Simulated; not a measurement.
Ru3(CO)12 D3h (Ru3C12O12). The state is a singlet with charge 0. Geometry PBE-D4/def2-SVP; atoms count from 1.

```tsv
atom	x (Å)	y (Å)	z (Å)
Ru1	1.4553	0.7521	0.2928
C2	2.2639	-0.3868	-1.0552
O3	2.8816	-0.9902	-1.8263
C4	2.1682	2.3001	-0.5492
O5	2.6233	3.2417	-1.0475
C6	2.7979	0.2653	1.5474
O7	3.6300	-0.0115	2.3044
C8	0.5714	1.8522	1.6258
O9	0.1861	2.5755	2.4434
Ru10	-0.4239	-1.3571	0.8647
C11	0.5660	-2.2404	2.2260
O12	1.1505	-2.7960	3.0578
C13	-2.0137	-2.3897	0.7245
O14	-2.9741	-3.0342	0.6577
C15	0.4330	-2.4416	-0.4984
O16	0.9005	-3.2132	-1.2238
C17	-1.2586	-0.2026	2.1833
O18	-1.7937	0.3524	3.0468
Ru19	-1.0310	0.6051	-1.1577
C20	-0.7850	2.1251	-2.2722
O21	-0.6578	3.0470	-2.9624
C22	-1.8504	1.7089	0.2128
O23	-2.4342	2.4205	0.9149
C24	-2.7342	-0.0605	-1.6766
O25	-3.7743	-0.4472	-2.0096
C26	-0.1581	-0.5299	-2.4684
O27	0.2612	-1.1449	-3.3551
```

In the def2 sets Ru takes a core potential; there is no spin–orbit coupling. Single mean-field runs in def2-TZVP are fitted with def2-universal-jkfit.

(1) Estimate the Mulliken populations from the PBE0/def2-TZVP orbitals of the program.

(2) And the Mayer bond orders between bonded heavy atoms (over 0.3)?

Answers

(1) 
```tsv
atom	charge (e)	d electrons
Ru1	0.39	6.57
C2	-0.04	–
O3	-0.07	–
C4	0.01	–
O5	-0.09	–
C6	0.01	–
O7	-0.09	–
C8	-0.04	–
O9	-0.07	–
Ru10	0.39	6.57
C11	0.01	–
O12	-0.09	–
C13	0.01	–
O14	-0.09	–
C15	-0.04	–
O16	-0.07	–
C17	-0.04	–
O18	-0.07	–
Ru19	0.39	6.57
C20	0.01	–
O21	-0.09	–
C22	-0.04	–
O23	-0.07	–
C24	0.01	–
O25	-0.09	–
C26	-0.04	–
O27	-0.07	–
```
Mulliken values and Mayer orders depend strongly on the basis.

(2) Ru1–C2 0.91 (1.94 Å); Ru1–C4 1.05 (1.90 Å); Ru1–C6 1.05 (1.90 Å); Ru1–C8 0.91 (1.94 Å); Ru1–Ru10 0.45 (2.88 Å); Ru1–Ru19 0.45 (2.88 Å); Ru10–C11 1.05 (1.90 Å); Ru10–C13 1.05 (1.90 Å); Ru10–C15 0.91 (1.94 Å); Ru10–C17 0.91 (1.94 Å); Ru10–Ru19 0.45 (2.88 Å); Ru19–C20 1.05 (1.90 Å); Ru19–C22 0.91 (1.94 Å); Ru19–C24 1.05 (1.90 Å); Ru19–C26 0.91 (1.94 Å); C2–O3 2.26 (1.16 Å); C4–O5 2.24 (1.16 Å); C6–O7 2.24 (1.16 Å); C8–O9 2.26 (1.16 Å); C11–O12 2.24 (1.16 Å); C13–O14 2.24 (1.16 Å); C15–O16 2.26 (1.16 Å); C17–O18 2.26 (1.16 Å); C20–O21 2.24 (1.16 Å); C22–O23 2.26 (1.16 Å); C24–O25 2.24 (1.16 Å); C26–O27 2.26 (1.16 Å).
